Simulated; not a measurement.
A set of 12 reactions (ligand exchange), with CCSD(T)/CBS values in kJ/mol:

```
                                                                          reaction      ΔE
                           `FBC[CH2][AlH2]` + `N=CO` → `O/C=N/BF` + `C[CH2][AlH2]`   -81.7
                    `[F][GeH2][SiH2]Cl` + `C[SeH]` → `C[Se][GeH2][F]` + `[SiH3]Cl`   -61.3
                            `[F][In]([F])[SeH]` + NH₃ → `[NH2][In]([F])[F]` + H₂Se   102.8
              `[SiH3][O][GeH2][O][SiH3]` + H₂S → `[SiH3][O][GeH2][SH]` + `O[SiH3]`     3.5
`[SiH3][CH]1[CH2][GaH]1` + `CNB[SiH3]` → `CN([SiH3])B[SiH3]` + `[CH2]1[CH2][GaH]1`    31.1
                                    `CS[Si]O[SiH3]` + H–F → `F[Si]O[SiH3]` + CH₃SH   -83.3
                     `OBC(F)[SiH3]` + `O[SiH](O)Br` → `O[SiH](Br)O[SiH3]` + `OBCF`  -114.8
                            `COBO` + `[SiH3]N[SiH3]` → `OBN([SiH3])[SiH3]` + CH₃OH    27.2
                    `N[Si@H](F)N[Si@H](N)F` + CH₃OH → `CO[SiH](N)F` + `N[SiH](N)F`   -35.1
`F[SiH]([SiH3])[SiH2]Cl` + `CN[SiH2]Cl` → `CN([SiH2]Cl)[SiH2]Cl` + `F[SiH2][SiH3]`   -72.1
                         `C[O][Y]([NH2])[Cl]` + HCl → `[NH2][Y]([Cl])[Cl]` + CH₃OH   -50.9
        `C=C=C(O)[SiH2]O` + `[NH2][GeH2][OH]` → `O[SiH2][NH][GeH2][OH]` + `C=C=CO`   -77.5
```

Computed with an electronic-structure code on PBE0-D4/def2-TZVP structures; ΔE is electronic, products minus reactants. CCSD(T)/CBS adds triple-zeta CCSD(T) − MP2 to the extrapolated MP2 energy (def2 sets, frozen cores). This one scheme is used for every species. Functionals use def2-TZVPP. B3LYP here is the variant with VWN-RPA as its local correlation; programs differ in this. def2 core potentials past Kr. For Br, Ga, Ge, In, Se, Y outer-core shells are correlated without core-valence functions, which leaves a few kJ/mol of doubt a bond. Scalar relativity is left out up to krypton. Each species was taken in one conformer, which may not be the lowest.

(1) Give the mean, mean absolute and largest difference (level minus CCSD(T)/CBS, kJ/mol) for: r2SCAN-D4, PBE0-D4, ωB97M-V, B2PLYP, B3LYP, HF/def2-TZVPP, MP2/def2-TZVPP, CCSD/def2-TZVPP, CCSD(T)/def2-TZVPP, HF/def2-QZVPP, SCS-MP2/def2-QZVPP, HF/CBS(def2), MP2/CBS(def2), CCSD/CBS(def2). (Best estimate.)

The largest T1 diagnostic in the set is 0.017, for `[SiH3][CH]1[CH2][GaH]1` (customary mark 0.02).

CCSD(T)/CBS is a level of theory with its own doubt, and the functionals carry their triple-zeta basis error, so these figures describe this set and don't rank the functionals.

Answers

(1) Computed: 
```tsv
level	mean	mean absolute	largest
r2SCAN-D4	1.9	4.2	8.7
PBE0-D4	3.7	7.1	16.4
ωB97M-V	-1.1	2.6	-11.2
B2PLYP	-1.0	4.1	-11.4
B3LYP	0.9	8.5	19.8
HF/def2-TZVPP	-8.8	14.6	-32.9
MP2/def2-TZVPP	-3.4	4.7	-24.1
CCSD/def2-TZVPP	-2.5	4.5	-15.7
CCSD(T)/def2-TZVPP	-0.9	2.6	-9.1
HF/def2-QZVPP	-9.1	15.2	-35.9
SCS-MP2/def2-QZVPP	-4.0	5.6	-18.0
HF/CBS(def2)	-9.2	15.3	-36.3
MP2/CBS(def2)	-2.6	4.2	-15.1
CCSD/CBS(def2)	-1.7	2.6	-7.1
```

Wall times of runs on species here (2 to 15 atoms): PBE0-D4/def2-TZVPP single point (46 runs), 0.15 to 19 s each on 2 to 8 threads, plus one NVIDIA H100 GPU for 3 of the runs; B97M-V/def2-TZVPP single point (35 runs), 0.45 to 43 s each on 2 to 8 threads; wB97M-V/def2-TZVPP single point (46 runs), 0.55 to 54 s each on 2 to 8 threads, plus one NVIDIA H100 GPU for 3 of the runs; MP2/def2-QZVPP single point (35 runs), 4.1 to 59 s each on 2 to 8 threads, plus one NVIDIA H100 GPU for 3 of the runs; PBE0-D4/def2-TZVP relaxation (46 runs), 0.6 s to 6.6 min each on 2 to 8 threads, plus one NVIDIA H100 GPU for 3 of the runs; PBE0-D4/def2-TZVP vibrational analysis (35 runs), 1.2 s to 9.1 min each on 2 to 8 threads. They ran on various AMD EPYC, Arm Neoverse and Intel Xeon processors (where recorded). Some hosts and some GPUs were shared, and the program was a development build.
